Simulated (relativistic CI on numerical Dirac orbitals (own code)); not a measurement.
**Electric-dipole transitions in Cn⁶⁵⁺**

Method of calculation: Dirac-Coulomb-Breit CI, KLI orbitals optimised for each configuration, model QED, unscaled Slater integrals (own radial code, finite nucleus).

Configurations in the expansion (outside the closed core [Ar] 3d10): 4s²4p⁶4d¹⁰4f, 4s²4p⁶4d⁹4f², 4s²4p⁵4d¹⁰4f², 4s²4p⁶4d¹⁰5s, 4s²4p⁴4d¹⁰4f³, 4s²4p⁶4d¹⁰5p, 4s4p⁶4d¹⁰4f², 4s²4p⁶4d⁹4f5s, 4s²4p⁶4d⁸4f²5s, 4s²4p⁶4d¹⁰5d, 4s²4p⁶4d⁹5s², 4s²4p⁶4d⁹4f5p, 4s²4p⁶4d¹⁰5f, 4s²4p⁶4d⁹5s5p, 4p⁶4d¹⁰4f³, 4s²4p⁶4d¹⁰5g. Levels of other configurations are missing.

```csv
λ vac (nm),Lower,Upper,A (s⁻¹),gf,Branching (%)
2.0572,4s²4p⁶4d¹⁰4f ²F°5/2 [1],4s²4p⁶4d⁹4f² ²F5/2 [87],1.68e+13,6.40e+00,99.9
2.0614,4s²4p⁶4d¹⁰4f ²F°7/2 [2],4s²4p⁶4d⁹4f² ²D5/2 [106],2.64e+12,1.01e+00,100.0
2.0661,4s²4p⁶4d¹⁰4f ²F°5/2 [1],4s²4p⁶4d⁹4f² ²D3/2 [86],8.03e+12,2.05e+00,100.0
2.0695,4s²4p⁶4d¹⁰4f ²F°7/2 [2],4s²4p⁶4d⁹4f² ²D5/2 [105],1.23e+13,4.76e+00,100.0
2.0746,4s²4p⁶4d¹⁰4f ²F°5/2 [1],4s²4p⁶4d⁹4f² ²D3/2 [85],6.43e+12,1.66e+00,100.0
2.0785,4s²4p⁶4d¹⁰4f ²F°7/2 [2],4s²4p⁶4d⁹4f² ²F7/2 [104],1.58e+13,8.19e+00,99.9
2.1011,4s²4p⁶4d¹⁰4f ²F°7/2 [2],4s²4p⁶4d⁹4f² ²G9/2 [99],1.02e+13,6.77e+00,100.0
2.1591,4s²4p⁶4d¹⁰4f ²F°5/2 [1],4s²4p⁶4d⁹4f² ²G7/2 [71],6.79e+12,3.80e+00,100.0
2.3990,4s²4p⁶4d⁹4f² ²L17/2 [23],4s²4p⁵4d¹⁰4f² ²K°15/2 [129],3.89e+12,5.37e+00,74.1
2.4037,4s²4p⁶4d⁹4f² ²K13/2 [6],4s²4p⁵4d¹⁰4f² ²I°11/2 [113],4.01e+12,4.17e+00,75.6
2.4052,4s²4p⁶4d⁹4f² ⁴K15/2 [16],4s²4p⁵4d¹⁰4f² ⁴I°13/2 [123],3.92e+12,4.76e+00,74.3
2.4103,4s²4p⁶4d⁹4f² ⁴I11/2 [8],4s²4p⁵4d¹⁰4f² ⁴H°9/2 [115],2.92e+12,2.54e+00,54.9
2.4109,4s²4p⁶4d⁹4f² ⁴H13/2 [21],4s²4p⁵4d¹⁰4f² ⁴G°11/2 [125],3.62e+12,3.78e+00,68.6
2.4187,4s²4p⁶4d⁹4f² ²H9/2 [13],4s²4p⁵4d¹⁰4f² ²G°7/2 [118],3.64e+12,2.56e+00,68.4
2.4264,4s²4p⁶4d⁹4f² ⁴H9/2 [7],4s²4p⁵4d¹⁰4f² ⁴G°7/2 [112],2.17e+12,1.54e+00,41.3
2.5913,4s²4p⁶4d¹⁰4f ²F°5/2 [1],4s²4p⁶4d⁹4f² ²G7/2 [46],3.08e+12,2.48e+00,100.0
2.5949,4s²4p⁶4d¹⁰4f ²F°5/2 [1],4s²4p⁶4d⁹4f² ²D3/2 [45],2.45e+12,9.88e-01,100.0
2.6256,4s²4p⁶4d¹⁰4f ²F°7/2 [2],4s²4p⁶4d⁹4f² ²F7/2 [62],2.26e+12,1.87e+00,98.7
2.6486,4s²4p⁶4d¹⁰4f ²F°5/2 [1],4s²4p⁶4d⁹4f² ⁴G5/2 [44],1.80e+12,1.13e+00,99.9
2.6647,4s²4p⁶4d¹⁰4f ²F°7/2 [2],4s²4p⁶4d⁹4f² ²H9/2 [61],1.33e+12,1.42e+00,100.0
```

Terms are leading LS components. Brackets give the number of a level in order of energy, since labels repeat. The list gives strong lines, with weight on those to low levels, without lines whose two gauges differ by over a factor of 2.5, among the lowest 200 of 1911 levels, so that lines to higher ones, which can be the strongest, are missing. Levels whose partners in the same complex of configurations lie outside the list can be far off, and so can their lines. Rates are taken at the computed energies, electric ones in the length gauge.

At this charge energies of transitions that change n are usually good to better than 1 %, and those within a shell (Δn = 0) to a few per cent.

LS names give the leading component of a level, which can be under half, so a name can repeat, a term be missing and a line seem to break the LS rules.

Cost: the run behind this took 1.1 s (wall time) on one thread (processor not recorded).
